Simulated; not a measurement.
Cartesian coordinates in Å:
```
C -1.1358 0.6303 -0.2275
C -0.2094 -0.5321 0.0274
I -0.2989 -1.9091 -1.6585
C 1.2416 -0.1801 0.1861
I 1.5743 0.9578 1.9930
H -1.1183 1.3026 0.6352
H -0.8245 1.1948 -1.1088
H -2.1600 0.2912 -0.3790
H -0.5520 -1.1467 0.8584
H 1.8749 -1.0547 0.2983
H 1.6081 0.4461 -0.6247
```

The species carries charge 0 and has multiplicity 1. I takes the def2 core potential.

Task: List the CAM-B3LYP/def2-TZVPP orbital energies in eV. (An estimate is asked.)

Result: Computed: Occupied: -280.81, -280.54, -279.10, -188.21, -188.16, -134.50, -134.45, -134.19, -134.18, -134.15, -134.14, -54.14, -54.09, -54.04, -54.04, -53.99, -53.99, -53.77, -53.77, -53.73, -53.73, -25.18, -22.37, -21.23, -20.07, -18.22, -15.43, -14.31, -13.94, -12.50, -12.22, -12.14, -10.12, -8.91, -8.81, -8.75, -8.69. Lowest empty: -0.48, 0.44, 2.19, 2.71, 2.98, 3.32, 3.59, 4.21.
